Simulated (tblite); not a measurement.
Compound: C5H7OPS2.
Z-matrix (Å and degrees, GFN2-xTB geometry), rows numbered from 1:
```
O 
C   1  1.3929
P   2  1.8654  1  108.65
S   3  1.9308  2  112.24  1    54.54
C   3  1.8021  2  106.31  1  -176.15
C   5  1.4209  3  125.56  2    60.86
C   6  1.3537  5  111.97  3  -179.18
S   7  1.7225  6  112.32  5    -0.02
C   5  1.3652  3  121.87  2  -118.37
H   1  0.9705  2  108.62  3   -53.29
H   2  1.0929  1  107.51  3  -120.32
H   2  1.1037  1  112.30  3   119.68
H   3  1.4012  2  100.67  1   -69.51
H   6  1.0754  5  123.66  3     1.10
H   7  1.0720  6  128.28  5  -179.96
H   9  1.0731  5  127.08  3    -1.19
```

Computed with GFN2-xTB (tblite): harmonic, unscaled wavenumbers at the GFN2-xTB geometry, gas phase. Errors from tens to a few hundred cm⁻¹ against measured bands are possible. Modes of hydrogen on phosphorus can be 10 to 20 % off. One conformer, not necessarily the lowest.

Harmonic wavenumbers (cm⁻¹): 35.1, 60.5, 73.5, 108.5, 158.0, 248.5, 268.9, 277.1, 405.3, 416.7, 443.1, 549.9, 608.8, 653.9, 733.5, 753.2, 757.2, 765.5, 808.1, 830.5, 838.4, 872.4, 892.7, 910.8, 1069.4, 1075.5, 1087.3, 1100.1, 1156.3, 1233.7, 1308.5, 1337.4, 1417.2, 1440.4, 1518.0, 2203.0, 2819.1, 2959.6, 3127.0, 3151.9, 3163.5, 3419.8.

A = 2047, B = 573.1, C = 475.7 MHz; mass 177.968 u (most abundant isotopes); point group C1, symmetry number 1.

What is the zero-point energy?

½Σν̃ = 23529 cm⁻¹ = 67.27 kcal/mol.

Entropy at 400 K, 1 bar (ideal gas, RRHO, classical rotation)?

Translation 42.92, rotation 31.61, vibration 41.59: S = 116.1 cal/(mol K).

And Cp and H(400 K) − H(0)?

Cp = 47.81 cal/(mol K), of which vibrations give 39.86 (their classical limit is 42 R = 83.5); H(400 K) − H(0) = 11.49 kcal/mol without the zero-point energy, 8.31 from vibrations.

Which modes carry the vibrational entropy at 400 K?

35.1 cm⁻¹: 6.10; 60.5 cm⁻¹: 5.02; 73.5 cm⁻¹: 4.64; 108.5 cm⁻¹: 3.87; 158.0 cm⁻¹: 3.14; 248.5 cm⁻¹: 2.28 cal/(mol K); the other 36 give 16.55 together.

What must be added to the electronic energy to get the Gibbs energy at 400 K and 1 bar?

ZPE + [H(400 K) − H(0)] − T·S = 67.27 + 11.49 − 46.45 = 32.31 kcal/mol.

Blend soft modes into free rotors: weight 1/[1 + (100 cm⁻¹/ν̃)⁴] for the oscillator and the rest for a rotor with moment μB/(μ + B), μ = h/(8π²ν), B = 10⁻⁴⁴ kg m². What vibrational entropy results?

37.18 cal/(mol K) in place of 41.59, which changes −T·S at 400 K by +1.76 kcal/mol.

Hindered rotation and anharmonicity are outside this model. Other conformers, if any are populated, would add a mixing term that is left out. The structure is chiral; the term R ln 2 for an equal mix with its mirror image is left out.
